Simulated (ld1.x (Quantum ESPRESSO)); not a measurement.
cerium TM: all-electron and pseudo phase curves

| Item | Value |
| --- | --- |
| Element | cerium |
| Generator | ld1.x (Quantum ESPRESSO) 7.5 |
| Type | norm-conserving Troullier–Martins (Kleinman–Bylander form) |
| Functional | BLYP |
| Relativity | scalar-relativistic |
| Frozen core | [Kr] 4d10 |
| Valence charge | 12 |
| Reference configuration | 4f1 5s2 5p6 5d1 6s1.75 6p0.25 |
| Partial waves | 5p (bound): rc 2.95 bohr; 5d (bound): rc 3.20 bohr; 4f (bound): rc 1.60 bohr; 5s (bound): rc 2.00 bohr |
| Local potential | the s channel |
| Core correction | Bessel-smoothed model core inside 1.55 bohr |

Occupied shells without a wave of their own: 6p, 6s. They enter only through the test configuration that unscreens the potential, and ld1.x also counts them in the model core charge.

The phase is arctan(r·u′/u) with u = r·R(r), unwrapped; energies in Ry, scanned from -5 to 5 Ry. A pole is an energy at which the radial function vanishes at the test radius. The pseudo phase is shifted by a multiple of π to meet the all-electron one at the reference energy, and phase errors are pseudo minus all-electron; the curves can meet again beyond the range given. Levels narrower than the energy grid can be missing from the lists of poles.

**Question.** For each channel, where are the poles, and over which energies does the pseudopotential scatter like the atom?

**Answer.**

```tsv
channel	radius (bohr)	reference energy (Ry)	poles, all-electron	poles, pseudo	unbroken range about the reference energy with phases within 0.05 rad	phase error 1 Ry above the reference energy (rad)
s	3.52	-2.99	-2.97, 1.37	-2.97, 1.09	below -0.6	-0.001
p	3.52	-1.71	-1.64, 2.29	-1.64, 2.17	below 0.1	-0.003
d	3.52	-0.23	0.20, 3.98	0.20, 3.90	below 1.6	-0.002
f	3.52	-0.40	-0.38, 2.30	-0.38, 2.36	below 3.3	+0.004
```

ld1.x takes every shell without a wave as core, so the model core holds the 6p, 6s electrons as well and exchange and correlation see them twice. This cancels in the reference configuration, but the file is broken for other ones, and its errors say nothing about a proper core correction.

Phases in the p channel:

| E (Ry) | all-electron | pseudo |
| --- | --- | --- |
| -5.00 | 1.435 | 1.435 |
| -4.74 | 1.431 | 1.431 |
| -4.48 | 1.426 | 1.426 |
| -4.22 | 1.421 | 1.421 |
| -3.96 | 1.415 | 1.415 |
| -3.70 | 1.408 | 1.408 |
| -3.44 | 1.400 | 1.400 |
| -3.18 | 1.390 | 1.390 |
| -2.92 | 1.379 | 1.378 |
| -2.66 | 1.363 | 1.363 |
| -2.40 | 1.340 | 1.340 |
| -2.14 | 1.296 | 1.296 |
| -1.88 | 1.107 | 1.106 |
| -1.62 | -1.602 | -1.602 |
| -1.36 | -1.747 | -1.747 |
| -1.10 | -1.802 | -1.803 |
| -0.84 | -1.852 | -1.854 |
| -0.58 | -1.913 | -1.918 |
| -0.32 | -2.006 | -2.015 |
| -0.06 | -2.171 | -2.194 |
| 0.20 | -2.537 | -2.608 |
| 0.46 | -3.345 | -3.481 |
| 0.72 | -4.056 | -4.132 |
| 0.98 | -4.358 | -4.398 |
| 1.24 | -4.501 | -4.527 |
| 1.50 | -4.583 | -4.603 |
| 1.76 | -4.638 | -4.654 |
| 2.02 | -4.678 | -4.693 |
| 2.28 | -4.711 | -4.725 |
| 2.54 | -4.740 | -4.754 |
| 2.80 | -4.767 | -4.782 |
| 3.06 | -4.794 | -4.811 |
| 3.32 | -4.824 | -4.844 |
| 3.58 | -4.860 | -4.885 |
| 3.84 | -4.907 | -4.941 |
| 4.10 | -4.977 | -5.027 |
| 4.36 | -5.099 | -5.186 |
| 4.62 | -5.369 | -5.564 |
| 4.88 | -6.129 | -6.476 |

The calculation behind this took 3.1 s on one thread (processor not recorded).
